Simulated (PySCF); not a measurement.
Er(III) with different ligands

Computed with PySCF 2.14.0, PBE0, def2-SVP on the ligands, density fitting, scalar-relativistic core potentials, no spin-orbit coupling, vacuum. The metal has lcecp-1-SVP with ECP57. Each complex is relaxed within the symmetry of a template of the same shape. Distances are means of the shortest metal–ligand contacts, charges and spins Mulliken's; removal energies are rigid, with the ligand's formal charge and no counterpoise, so too large; for an anion taken off a cation in vacuum most of it is the attraction of opposite charges, and multiply charged cations can part far more cheaply with an electron moved from ligand to metal. lcecp potentials hold a fixed number of 4f electrons in the core, out of states, spins and gaps. Ligands: NC cyanide bound by N.

```json
{"complex": "[ErI2]+", "point group": "C2v", "M–first ligand (Å)": "2.706", "charge on M (e)": "1.08", "removal of one first-named ligand (eV)": "12.86", "strongest infrared band, degenerate modes summed (cm⁻¹)": "223", "unstable modes (below −25 cm⁻¹)": "0"}
{"complex": "[Er(SH)2]+", "point group": "C2, nearly C2v", "M–first ligand (Å)": "2.454", "charge on M (e)": "1.08", "removal of one first-named ligand (eV)": "14.68", "strongest infrared band, degenerate modes summed (cm⁻¹)": "401", "unstable modes (below −25 cm⁻¹)": "0"}
{"complex": "[Er(CN)2]+", "point group": "C2v", "M–first ligand (Å)": "2.225", "charge on M (e)": "1.57", "removal of one first-named ligand (eV)": "13.92", "strongest infrared band, degenerate modes summed (cm⁻¹)": "2273", "unstable modes (below −25 cm⁻¹)": "0"}
{"complex": "[Er(OH)2]+", "point group": "C2v", "M–first ligand (Å)": "1.933", "charge on M (e)": "1.38", "removal of one first-named ligand (eV)": "17.95", "strongest infrared band, degenerate modes summed (cm⁻¹)": "3942", "unstable modes (below −25 cm⁻¹)": "0"}
{"complex": "[ErH2]+", "point group": "C2v", "M–first ligand (Å)": "1.888", "charge on M (e)": "1.19", "removal of one first-named ligand (eV)": "15.98", "strongest infrared band, degenerate modes summed (cm⁻¹)": "1671", "unstable modes (below −25 cm⁻¹)": "0"}
{"complex": "[Er(NH2)2]+", "point group": "C2v", "M–first ligand (Å)": "2.049", "charge on M (e)": "1.19", "removal of one first-named ligand (eV)": "17.33", "strongest infrared band, degenerate modes summed (cm⁻¹)": "630", "unstable modes (below −25 cm⁻¹)": "0"}
```

Problem. A further member has point group C2v, M–first ligand (Å) 2.078, charge on M (e) 1.57, removal of one first-named ligand (eV) 14.11, strongest infrared band, degenerate modes summed (cm⁻¹) 2059, unstable modes (below −25 cm⁻¹) 0. Which complex is it?

Solution. [Er(NC)2]+. The answer isn't unique; the calculation gave this one.

Moved off a saddle point of the template and relaxed again: [Er(NH2)2]+. One start shape was tried for each, so a minimum needn't be the lowest isomer.

Time and hardware: 28 timed runs behind this (inputs of 3 to 7 atoms) needed 0.2 to 56 s of wall time each (median 7.8 s), on 2 threads of various Arm Neoverse and Intel Xeon processors. The hosts were shared with other jobs.
